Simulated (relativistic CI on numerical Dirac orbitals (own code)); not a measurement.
Radial Dirac CI calculation of K VI.

Command:

```sh
python run_levels.py task.json out
```

Input:

```
atom K  Z=19  charge=5  electrons=14
nucleus A=39  rms_radius_fm=3.4349
hamiltonian dirac-coulomb  breit=on  qed=on  c_scale=1
orbitals kli  potential=per-configuration
slater_scale 1
correlation none
mixing on
grid step=0.0125 r_max=17.1
scf mixing=1.3 start=green max_iterations=100 tolerance=2e-08 node_fill=0.05
configurations
  [Ne] 3s2 3p2
  [Ne] 3s 3p3
  [Ne] 3s2 3p 3d
end
```

Output:

```
SCF 1: [Ne] 3s2 3p2
 iter      energy (Ha)   residual   last orbital (Ha)
    1      -586.708508   1.91e+00     -5.29398
    2      -588.993342   1.53e+00     -2.86515
    3      -593.394122   5.80e-02     -3.62350
    4      -593.397126   3.05e-02     -3.59689
    5      -593.398884   7.70e-04     -3.57768
    6      -593.398889   1.30e-04     -3.57638
    7      -593.398887   3.23e-05     -3.57654
    8      -593.398887   8.49e-08     -3.57651
    9      -593.398887   4.84e-09     -3.57651
SCF 2: [Ne] 3s 3p3
 iter      energy (Ha)   residual   last orbital (Ha)
    1      -585.824494   1.93e+00     -5.29398
    2      -588.056942   1.59e+00     -2.77867
    3      -592.682960   5.69e-02     -3.59094
    4      -592.685910   3.12e-02     -3.56176
    5      -592.687565   8.17e-04     -3.54123
    6      -592.687567   1.40e-04     -3.53970
    7      -592.687565   1.90e-05     -3.53986
    8      -592.687565   8.11e-08     -3.53984
    9      -592.687565   6.51e-09     -3.53984
SCF 3: [Ne] 3s2 3p 3d
 iter      energy (Ha)   residual   last orbital (Ha)
    1      -585.404008   1.93e+00     -4.17945
    2      -587.636541   1.59e+00     -2.08383
    3      -592.340255   6.23e-02     -2.60217
    4      -592.344026   3.42e-02     -2.56018
    5      -592.346236   1.37e-03     -2.53421
    6      -592.346204   7.52e-05     -2.53493
    7      -592.346202   3.24e-05     -2.53509
    8      -592.346202   6.18e-07     -2.53505
    9      -592.346202   1.06e-08     -2.53505
orbital energies (Ha): 1s -133.0412  2s -16.6148  2p1/2 -14.0027  2p3/2 -13.8953  3s -4.2597  3p1/2 -3.5906  3p3/2 -3.5765
configuration averages (Ha): Dirac-Coulomb, Breit, QED
  3s2 3p2                       -593.398887    0.158019    0.105575
  3s 3p3                        -592.687565    0.158029    0.104939
  3s2 3p 3d                     -592.346202    0.157161    0.105598
levels: no., configuration, term, J, E (cm-1), weight
   1 3s2 3p2                3P   0                0.0  1.00
   2 3s2 3p2                3P   1             1121.8  1.00
   3 3s2 3p2                3P   2             2969.2  0.99
   4 3s2 3p2                1D   2            22351.8  0.99
   5 3s2 3p2                1S   0            52661.7  1.00
   6 3s 3p3                 5S*  2            81405.5  1.00
   7 3s 3p3                 3D*  1           131176.3  0.87
   8 3s 3p3                 3D*  2           131233.5  0.87
   9 3s 3p3                 3D*  3           131429.4  0.87
  10 3s 3p3                 3P*  2           156291.4  0.86
  11 3s 3p3                 3P*  0           156303.3  0.87
  12 3s 3p3                 3P*  1           156307.1  0.87
  13 3s2 3p 3d              1D*  2           177052.3  0.51
  14 3s2 3p 3d              3F*  2           215502.7  1.00
lowest total energy -593.190768 Ha
end: converged
```

Against the reference input this run has: SCF mixing 1.3. The reference run ends at -593.190768 Ha with Breit and QED terms. The iteration limit was 100 against 150. The change (SCF mixing 1.3) leaves the energy and the levels as they were.
